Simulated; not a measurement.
Bh IX, 99 electrons, occupied as [Xe] 4f14 5d9 5f14 6s2 6p6 (not the ground configuration). Method: non-relativistic Kohn-Sham, PBE, spin-polarised, spherical densities, point nucleus; open shells are filled with parallel spins first (spin-orbit coupling, left out, can overturn this in heavy ions); relativity is left out, which matters for an element this heavy; computed with a radial shooting solver on a logarithmic mesh with Libxc functionals.

Unscreened Slater integrals over Kohn-Sham orbitals (cm^-1). They are taken over the spin-up orbitals.

\begin{tabular}{lr}
integral & value \\ \hline
F0(6p,6p) & 149800 \\
F2(6p,6p) & 83260 \\
F0(6p,6s) & 154710 \\
G1(6p,6s) & 108500 \\
F0(6p,5f) & 176970 \\
F2(6p,5f) & 67825 \\
G2(6p,5f) & 27396 \\
G4(6p,5f) & 22964 \\
F0(6s,6s) & 160350 \\
F0(6s,5f) & 186750 \\
G3(6s,5f) & 30483 \\
F0(5f,5f) & 259290 \\
F2(5f,5f) & 132920 \\
F4(5f,5f) & 88791 \\
F6(5f,5f) & 66045 \\
\end{tabular}

Timing: the run behind this took 0.53 s of wall time on one thread (processor not recorded).
